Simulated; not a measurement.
Reaction (ligand exchange at a B–N bond): `BNCC` + `N[SiH2]F` → `BN[SiH2]F` + `CCN`

Calculated with an electronic-structure code (gas phase, PBE0-D4/def2-TZVP geometries, no zero-point term in ΔE). CBS: MP2 limit from def2 TZ/QZ plus the TZ coupled-cluster correction, frozen cores. DFT in def2-TZVPP. HSE06 is defined as in plane-wave codes. Each species was taken in one conformer, which may not be the lowest.

Task: Is it downhill or uphill in electronic energy at CCSD(T)/CBS, and by how much? (Estimate.)

Result: the program gave: Uphill: ΔE = +26.0 kJ/mol.

Task: What do these levels give: HSE06-D4, CAM-B3LYP-D4, ωB97X-V, BLYP, HSE06, LC-ωPBE, RPA@PBE/def2-TZVPP, HF/def2-SVP, CCSD(T)/def2-SVP, MP2/def2-TZVPP, MP2/def2-QZVPP, SCS-MP2/def2-QZVPP? (An estimate is asked.)

Result: The calculation gave: HSE06-D4 27.7, CAM-B3LYP-D4 29.3, ωB97X-V 26.2, BLYP 29.0, HSE06 27.8, LC-ωPBE 29.3, RPA@PBE/def2-TZVPP 22.7, HF/def2-SVP 19.4, CCSD(T)/def2-SVP 25.5, MP2/def2-TZVPP 26.7, MP2/def2-QZVPP 27.1, SCS-MP2/def2-QZVPP 25.5 kJ/mol.

Task: What do rigid-rotor, harmonic-oscillator terms from PBE0-D4/def2-TZVP frequencies (298.15 K, 1 bar) make of the CCSD(T)/CBS value? (Estimate.)

Result: the program gave: ΔZPE = +1.1 kJ/mol, ΔH = +26.9 kJ/mol, ΔS = 1 J/(mol·K), ΔG = +26.6 kJ/mol.

Largest T1 diagnostic among the species: 0.012.

Leaving LDA and LC-ωPBE aside and taking each functional with its dispersion term where it has one, the values, not all of them listed here, spread over 4.2 kJ/mol, from BHLYP-D4 to PBE-D4. LDA lies +6.9 kJ/mol from PBE without D4. In def2-TZVPP, CCSD(T) changes the Hartree–Fock value by +5.5 kJ/mol (the triples alone add +0.8 kJ/mol) and MP2 changes it by +7.0 kJ/mol.

Wall-clock times of runs on species here (7 to 12 atoms): CCSD(T)/def2-SVP single point (4 runs), 1 to 5 s each; PBE0-D4/def2-TZVPP single point (4 runs), 1.2 to 3.3 s each; CAM-B3LYP-D4/def2-TZVPP single point (4 runs), 1.4 to 3.8 s each; B3LYP-D4/def2-TZVPP single point (4 runs), 1.6 to 5.5 s each; PBE0-D4/def2-TZVP relaxation (4 runs), 7.5 to 29 s each; PBE0-D4/def2-TZVP vibrational analysis (4 runs), 43 s to 2.9 min each. They ran on 2 threads of Arm Neoverse V2 (where recorded). Some hosts were shared, and the program was a development build.
